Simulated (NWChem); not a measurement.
|  | SMILES | formula | geometry optimised at |
|---|---|---|---|
| A | [MgH][Br] | MgHBr | PBE0/def2-SVP |
| B | [BeH][Br] | BeHBr | PBE0/def2-SVP |
| C | [ZnH][Br] | ZnHBr | PBE0/def2-SVP |
| D | [SeH]Br | HSeBr | PBE0/def2-SVP |

Problem. Rank by lowest singlet excitation energy, lowest first, as NWChem gives it at CAM-B3LYP/def2-SVPD, TDA.

Solution. D (2.71 eV), A (5.95 eV), C (6.43 eV), B (6.79 eV)
